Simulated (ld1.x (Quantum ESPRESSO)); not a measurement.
# Building the PAW potential for Zn (Z = 30) (LDA (PZ), scalar-relativistic).

Input for ld1.x (Quantum ESPRESSO) 7.5:

```
&input
   title='Zn', zed=30., rel=1, dft='PZ', iswitch=3,
   config='[Ar] 3d10 4s1.75 4p0',
   nld=3, rlderiv=1.60, eminld=-12.0, emaxld=5.0, deld=0.04
 /
 &inputp
   pseudotype=3, lpaw=.true., tm=.true., lloc=-1, rcloc=1.15,
   nlcc=.true., new_core_ps=.true., rcore=0.90,
   which_augfun='BESSEL', rmatch_augfun=0.95,
   file_pseudopw='Zn.UPF', file_wfcaegen='ae.wfc', file_wfcncgen='nc.wfc', file_beta='beta', file_chi='chi', file_wfcusgen='us.wfc'
 /
6
3S  1  0   2.00   0.00  0.90  0.95  0.0
4S  2  0   1.75   0.00  0.90  0.95  0.0
3P  2  1   6.00   0.00  1.00  1.00  0.0
4P  3  1   0.00   0.00  1.00  1.00  0.0
3D  3  2  10.00   0.00  1.10  1.45  0.0
3D  3  2   0.00   1.40  1.10  1.45  0.0
 &test
   configts(1)='3s2 3p6 3d10 4s1.75 4p0'
 /
```

Command:

```bash
ld1.x < Zn.in > Zn.out
```

Output (shortened: banner, matrices, multipoles, cross overlaps and the repeated all-electron block are left out):

```
[... start of the log left out ...]
     normalization and overlap integrals

     s(1S/1S) =  1.000000  <r> =   0.0504  <r2> =    0.0034  r(max) =   0.0329
     s(2S/2S) =  1.000000  <r> =   0.2266  <r2> =    0.0606  r(max) =   0.1894
     s(2P/2P) =  1.000000  <r> =   0.1985  <r2> =    0.0483  r(max) =   0.1513
     s(3S/3S) =  1.000000  <r> =   0.6824  <r2> =    0.5386  r(max) =   0.5908
     s(3P/3P) =  1.000000  <r> =   0.7142  <r2> =    0.6035  r(max) =   0.5908
     s(3D/3D) =  1.000000  <r> =   0.9087  <r2> =    1.1202  r(max) =   0.5620
     s(4S/4S) =  1.000000  <r> =   2.5565  <r2> =    7.6207  r(max) =   2.0623
     s(4P/4P) =  1.000000  <r> =   3.7105  <r2> =   16.4821  r(max) =   2.8542

     ------------------------ End of All-electron run ------------------------

     --------------------- Generating PAW atomic setup --------------------

      Generating local potential from pseudized AE potential:
      Matching radius rcloc =   1.1500

      Local pseudo, rcloc= 1.160 Estimated cut-off energy=    18.36 Ry

      Computing core charge for nlcc:

       r > 0.90 : true rho core
      Core charge pseudized with two Bessel functions
      Integrated core pseudo-charge :   0.03
      Wfc-us  3S rcutus= 0.950  Estimated cut-off energy=    57.35 Ry
      Wfc-us  4S rcutus= 0.950  Estimated cut-off energy=   106.71 Ry
      Wfc-us  3D rcutus= 1.453  Estimated cut-off energy=    55.43 Ry
      Wfc-us  3D rcutus= 1.453  Estimated cut-off energy=    99.78 Ry

 %%%%%%%%%%%%%%%%%%%%%%%%%%%%%%%%%%%%%%%%%%%%%%%%%%%%%%%%%%%%%%%%%%%%%%%%%%%%%%
     Error in routine invmat (3):
     error in DGETRF
 %%%%%%%%%%%%%%%%%%%%%%%%%%%%%%%%%%%%%%%%%%%%%%%%%%%%%%%%%%%%%%%%%%%%%%%%%%%%%%

     stopping ...
```

The run stopped because a PAW channel has rcut = rcutus, so it is not pseudised and its block of the matrix B = ⟨φ|χ⟩ is zero.

The run took about 0.06 s on one core of a shared server CPU.
